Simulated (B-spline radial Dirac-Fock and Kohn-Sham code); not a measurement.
**Form factor and incoherent scattering function of Cf³⁴⁺**

System: Cf³⁴⁺, 1s2 2s2 2p6 3s2 3p6 3d10 4s2 4p6 4d10 4f14 5s2 5p2.

Calculated with a radial finite-basis atomic code, using configuration-average Dirac-Fock orbitals. f₀ is the Fourier transform of the spherical electron density, S the Waller-Hartree incoherent function, and s = sin θ/λ. The electron scattering factor follows from the Mott-Bethe formula f_e = 0.023934 Å⁻¹·(Z − f₀)/s².

```csv
s (Å⁻¹),f₀,S,f_e (Å)
0,64.000,0.000,–
0.05,63.902,0.084,326.442
0.06,63.859,0.121,226.983
0.07,63.808,0.165,167.011
0.09,63.683,0.271,101.401
0.12,63.438,0.479,57.445
0.15,63.126,0.742,37.097
0.18,62.748,1.056,26.041
0.23,61.979,1.686,16.297
0.28,61.046,2.432,11.281
0.36,59.247,3.814,7.157
0.44,57.133,5.358,5.052
0.55,53.841,7.612,3.494
0.69,49.279,10.512,2.449
0.87,43.309,14.090,1.729
1.08,36.821,17.955,1.255
1.35,29.828,22.420,0.895
1.69,23.341,27.286,0.626
2.11,18.253,32.456,0.429
2.63,14.773,38.016,0.288
3.29,12.146,43.597,0.190
4.11,9.471,48.283,0.125
5.14,6.910,52.120,0.083
```

f₀ starts at the number of electrons, 64, and has fallen to half at s ≈ 1.27 Å⁻¹. The sum of ⟨r²⟩ over the electrons is 5.336 bohr². For an ion f_e diverges as s goes to zero, because of the net charge.
